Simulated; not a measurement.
Reactions of F3GeH3Si, SMILES `[F][Ge]([F])([F])[SiH3]`.

Isolated molecules relaxed with PBE0-D4/def2-TZVP; ΔE leaves out vibrations. CBS: MP2 limit from def2 TZ/QZ plus the TZ coupled-cluster correction, frozen cores. This one scheme is used for every species. Open shells (•) are unrestricted, without spin–orbit coupling. For Br, Ge outer-core shells are correlated without core-valence functions, which leaves a few kJ/mol of doubt a bond. Scalar relativity is left out up to krypton. Each species was taken in one conformer, which may not be the lowest. Close contacts that the SMILES don't draw, and that count in the energies: Ge···O 2.15 Å in `CC(=O)[O][Ge]([F])([F])[F]`.

Task: Order these by ΔE at CCSD(T)/CBS, lowest first. (Estimate.)
A. `[F][Ge]([F])([F])[SiH3]` + `N=CS` → `[SiH3]/N=C\S` + `[F][GeH]([F])[F]`
B. `[F][Ge]([F])([F])[SiH3]` + HBr → `[F][Ge]([F])([F])[Br]` + SiH₄
C. `[F][Ge]([F])([F])[SiH3]` + `[NH2][Zn][OH]` → `[NH2][Zn][O][SiH3]` + `[F][GeH]([F])[F]`
D. `[F][Ge]([F])([F])[SiH3]` → `[F][GeH]([F])[F]` + `[SiH2]`
E. `[F][Ge]([F])([F])[SiH3]` + CH₄ → `[CH3][Ge]([F])([F])[SiH3]` + H–F
F. `[F][Ge]([F])([F])[SiH3]` → `[F][Ge]([F])[F]`• + `[SiH3]`•
G. `[F][Ge]([F])([F])[SiH3]` + `CC(=O)O` → `CC(=O)[O][Ge]([F])([F])[F]` + SiH₄

Result: C (-83.2 kJ/mol), B (-37.2 kJ/mol), A (-11.4 kJ/mol), G (-0.4 kJ/mol), E (+72.3 kJ/mol), D (+261.7 kJ/mol), F (+349.7 kJ/mol).

Largest T1 diagnostic: 0.017, for `[NH2][Zn][OH]`.

Wall-clock times of runs on species here: PBE0-D4/def2-TZVP vibrational analysis (15 runs), 0.9 s to 2.4 min each. They ran on 2 to 4 threads of various AMD EPYC and Arm Neoverse processors (where recorded), plus one NVIDIA H100 GPU for one of the runs. Some shared hosts and GPUs; development build.
